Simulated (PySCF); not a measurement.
**Pt(CS)4 ([S+]#[C-]->[Pt](<-[C-]#[S+])(<-[C-]#[S+])<-[C-]#[S+], C4PtS4): shieldings with and without spin–orbit coupling**

Cartesian coordinates in Å; atom numbers follow the order of the lines, from 1:
```xyz
9

Pt    0.011   -0.008    0.000
C    -0.004   -0.013    1.936
S    -0.015   -0.016    3.481
C     1.838   -0.021   -0.639
S     3.295   -0.032   -1.150
C    -0.883    1.586   -0.639
S    -1.593    2.859   -1.151
C    -0.900   -1.582   -0.664
S    -1.617   -2.841   -1.200
```

[PySCF integrals, density fitting: GIAO shieldings; PBE0/pcSseg-1 (x2c-TZVPall-2c with s functions decontracted on Pt, pcSseg-1 with s functions decontracted on S), gas phase, finite nuclei, PBE0-D3(BJ)/def2-SVP geometry]

Equivalent atoms are averaged.

Isotropic shieldings, spin-free X2C:
| atoms | σ (ppm) |
| --- | --- |
| Pt1 | 2410 |
| S3/S5/S7/S9 | 68.3 |
| C2/C4/C6/C8 | -155.8 |

(1) What does spin–orbit coupling add to each value?

(2) How much does spin–orbit coupling lower the total energy, and what happens to the HOMO–LUMO gap?

Results:

(1) 
```json
{"atoms": "Pt1", "place against the nearest atom past Zn": "itself", "spin change": "+4658", "σ, full (ppm)": "7068"}
{"atoms": "S3/S5/S7/S9", "place against the nearest atom past Zn": "2 bonds away", "spin change": "+16.1", "σ, full (ppm)": "84.4"}
{"atoms": "C2/C4/C6/C8", "place against the nearest atom past Zn": "bonded", "spin change": "+21.4", "σ, full (ppm)": "-134.3"}
```

Spin change: spin–orbit X2C less spin-free X2C; at a heavy nucleus it also holds the spin-dependent field terms, which shield all compounds of the element alike (a few ppm at F already). At C2/C4/C6/C8 (bonded): shielded by 21.4 ppm, so its chemical shift falls against a spin-free estimate.

(2) With screened-nuclear spin–orbit coupling the energy falls by 468.3 eV, nearly all of it in the cores of the heavy atoms; the gap goes from 4.44 to 4.38 eV.

Run times: of two timed runs behind this (inputs of 9 atoms), the shorter needed 8.7 min of wall time and the longer 36 min, on one thread of Arm Neoverse N1. The hosts were shared with other jobs, which can slow a run.
